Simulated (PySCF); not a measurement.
**Static response to an electric field**

C2H6AsF.
Geometry (PBE0-D3(BJ)/def2-SVP, Å), atoms numbered from 1 in this order:
```
atom  x, y, z in Å
F1    -0.8703   -1.3968    0.7358
C2    -1.0279   -0.4309   -0.2260
C3    -0.2102    0.7955    0.0994
As4    1.7481    0.5347    0.2481
H5    -2.1022   -0.1757   -0.2790
H6    -0.7280   -0.8555   -1.2005
H7    -0.5425    1.2282    1.0567
H8    -0.3762    1.5641   -0.6719
H9     1.6436   -0.7489    1.0599
H10    1.8776   -0.2362   -1.0648
```

Level: wB97X-D/def2-SVPD (PySCF), static field, nuclei fixed, core orbitals frozen in the response. The polarisability tensor in these axes (au):

```
x   67.64  1.28  1.62
y    1.28 55.70  0.32
z    1.62  0.32 53.71
```

Problem. Diagonalise the tensor; give its mean and Δα, where Δα² is half the sum of the squared differences of the eigenvalues.

Solution. Principal values 53.51, 55.57 and 67.97 au; mean 59.02 au = 8.75 Å³ = 9.73 × 10⁻⁴⁰ C²·m²/J; Δα = 13.55 au (23 % of the mean).

Problem. What is the dipole moment, and where does it point?

Solution. (-0.91, 1.11, -1.22) D, 1.88 D in size, pointing from the negative to the positive side. Measured along this direction, the outermost atoms are H9 at the negative end and H8 at the positive end.

Problem. What depolarisation ratio follows for Rayleigh scattering of linearly polarised light, taking the static tensor?

Solution. ρ = 3Δα²/(45ᾱ² + 4Δα²) = 550.9/(156736 + 734.5) = 0.0035.

Problem. Refractivity n − 1 of an ideal gas of it at 500 K and 1 atm, from the electronic α?

Solution. N = p/kT = 1.4678 × 10¹⁹ cm⁻³, so n − 1 = 2π × N × 8.75 × 10⁻²⁴ cm³ = 807 × 10⁻⁶ at long wavelengths.

Problem. Give the principal axes and the span of the nuclei along them.

Solution. Largest value along (0.99, 0.11, 0.11), where the nuclei span 3.94 Å; middle along (-0.11, 0.99, 0.07), 2.78 Å; least along (-0.11, -0.08, 0.99), 2.24 Å. The response follows the extents in order.

Isolated species at its PBE0-D3(BJ)/def2-SVP geometry (one conformer only). The calculation is non-relativistic, for arsenic too.

Time and hardware: the TDDFT wB97X-D/def2-SVPD run behind this (10 atoms in its input) needed 24 s of wall time on one thread (processor not recorded).
